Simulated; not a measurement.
The same hydrolysis along the group C, Si, Ge, Sn.

Calculated with an electronic-structure code (gas phase, PBE0-D4/def2-TZVP geometries, no zero-point term in ΔE). CCSD(T)/CBS is the MP2 limit (def2-TZVPP, def2-QZVPP) plus CCSD(T) − MP2 in def2-TZVPP, frozen cores. This one scheme is used for every species. Elements past krypton have def2 core potentials. For Br, Ge, Sn outer-core shells are correlated without core-valence functions, which leaves a few kJ/mol of doubt a bond. Scalar relativity is left out up to krypton. Each species was taken in one conformer, which may not be the lowest.

**Question.** Order these by ΔE at CCSD(T)/CBS, lowest first. (Estimate.)
A. `[F][Sn]([F])([F])[Br]` + H₂O → `[OH][Sn]([F])([F])[F]` + HBr
B. `F[Si](F)(F)Br` + H₂O → `O[Si](F)(F)F` + HBr
C. `[F][Ge]([F])([F])[Br]` + H₂O → `[OH][Ge]([F])([F])[F]` + HBr
D. `FC(F)(F)Br` + H₂O → `OC(F)(F)F` + HBr

**Answer.** D (-49.7 kJ/mol), B (-27.9 kJ/mol), C (+32.1 kJ/mol), A (+77.3 kJ/mol).

Largest T1 diagnostic: 0.015, for `[OH][Sn]([F])([F])[F]`.

Wall times of runs on species here: PBE0-D4/def2-TZVP vibrational analysis (10 runs), 0.8 s to 2.6 min each. They ran on 2 to 4 threads of various AMD EPYC and Arm Neoverse processors (where recorded). Some shared hosts; development build.
